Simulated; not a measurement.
Computed with an electronic-structure code on PBE0-D4/def2-TZVP structures; ΔE is electronic, products minus reactants. CBS: MP2 limit from def2 TZ/QZ plus the TZ coupled-cluster correction, frozen cores. This one scheme is used for every species. Functionals use def2-TZVPP. One conformer a species, not always the lowest.

Reaction (formal exchange of groups at a B–H bond): `BNCO` + `OCC#CS` → `OBNCO` + `CC#CS`

| level | ΔE (kJ/mol) |
| --- | --- |
| PBE-D4 | -194.9 |
| r2SCAN-D4 | -203.3 |
| ωB97M-V | -201.6 |
| PBE | -195.2 |
| r2SCAN | -203.3 |
| PBE0 | -199.9 |
| CCSD(T)/def2-TZVPP | -200.2 |
| CCSD/CBS(def2) | -203.9 |

Question: What does CCSD(T)/CBS give? (An estimate is asked.)

Answer: The calculation gave: -202.4 kJ/mol. The listed levels differ from it by 7.5, -0.9, 0.8, 7.2, -0.9, 2.5, 2.2, -1.5 kJ/mol.

Largest T1 diagnostic among the species: 0.012.

From PBE to PBE0 (25 % exact exchange), in def2-TZVPP and without D4, ΔE moves by −4.8 kJ/mol.

CCSD(T)/CBS has its own doubt, a few kJ/mol and more with outer-core shells, so smaller differences from it don't rank the levels.

Wall-clock times of runs on species here (8 to 11 atoms): PBE-D4/def2-TZVPP single point (4 runs), 2.7 to 3.4 s each; PBE0-D4/def2-TZVP vibrational analysis (3 runs), 94 s to 2.9 min each. They ran on 2 threads of AMD EPYC 7R13 or Arm Neoverse V1. The hosts were shared with other jobs. The program was a development build.
